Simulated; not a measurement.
Computed with an electronic-structure code on PBE0-D4/def2-TZVP structures; ΔE is electronic, products minus reactants. CCSD(T)/CBS is the MP2 limit (def2-TZVPP, def2-QZVPP) plus CCSD(T) − MP2 in def2-TZVPP, frozen cores. This one scheme is used for every species. DFT in def2-TZVPP. B3LYP here is the variant with VWN-RPA as its local correlation; programs differ in this. def2 core potentials past Kr. For Te outer-core shells are correlated without core-valence functions, which leaves a few kJ/mol of doubt a bond. Each species was taken in one conformer, which may not be the lowest.

Reaction (ligand exchange at a B–Te bond): `NCB[TeH]` + NH₃ → `NBCN` + H₂Te

```tsv
level	ΔE (eV)
B3LYP-D4	-0.69
ωB97X-V	-0.69
```

**Question.** What does CCSD(T)/CBS give? (Best estimate.)

**Answer.** Computed: -0.56 eV. The listed levels differ from it by -0.13, -0.13 eV.

Largest T1 diagnostic among the species: 0.013.

In def2-TZVPP, CCSD(T) changes the Hartree–Fock value by +0.17 eV (the triples alone add +0.04 eV) and MP2 changes it by +0.24 eV. The D4 term adds +0.05 eV with B3LYP and +0.03 eV with PBE0; it sums over pairs of atoms, weighted by their polarisabilities, and B3LYP, whose exchange is more repulsive, gets the larger term.

CCSD(T)/CBS has its own doubt, a few kJ/mol and more with outer-core shells, so smaller differences from it don't rank the levels.

Wall times of runs on species here (3 to 11 atoms): PBE0-D4/def2-TZVPP single point (4 runs), 0.25 to 3.4 s each; CCSD(T)/def2-TZVPP single point (4 runs), 0.75 s to 2.4 min each. They ran on 2 to 4 threads of various AMD EPYC, Arm Neoverse and Intel Xeon processors (where recorded). Some hosts were shared, so the times are rough. The program was a development build.
